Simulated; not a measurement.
Reactions of `CN([SiH2]O)[SiH](O)F`.

Calculated with an electronic-structure code (gas phase, PBE0-D4/def2-TZVP geometries, no zero-point term in ΔE). CBS: MP2 limit from def2 TZ/QZ plus the TZ coupled-cluster correction, frozen cores. This one scheme is used for every species. Each species was taken in one conformer, which may not be the lowest.

Problem. Order these by ΔE at CCSD(T)/CBS, lowest first. (Best estimate.)
A. `CN([SiH2]O)[SiH](O)F` + `C=C[SiH2]O` → `O[SiH2]/C=C\[SiH](O)F` + `CN[SiH2]O`
B. `CN([SiH2]O)[SiH](O)F` + `O[SiH2]CS` → `CO[SiH2]CS` + `O[SiH2]N[SiH](O)F`
C. `CN([SiH2]O)[SiH](O)F` + `B1C=C1` → `CC1=CB1` + `O[SiH2]N[SiH](O)F`
D. `CN([SiH2]O)[SiH](O)F` + `C=N` → `C=N[SiH](O)F` + `CN[SiH2]O`
E. `CN([SiH2]O)[SiH](O)F` + `N[SiH](O)Cl` → `O[Si@H](F)N[Si@H](O)Cl` + `CN[SiH2]O`

Solution. C (-0.67 eV), E (-0.08 eV), B (+0.15 eV), D (+0.28 eV), A (+0.68 eV).

Largest T1 diagnostic: 0.013, for `C=N[SiH](O)F`.

Wall times of runs on species here: PBE0-D4/def2-TZVP vibrational analysis (9 runs), 11 s to 5.1 min each. They ran on 2 to 4 threads of various AMD EPYC, Arm Neoverse and Intel Xeon processors (where recorded). Some shared hosts; development build.
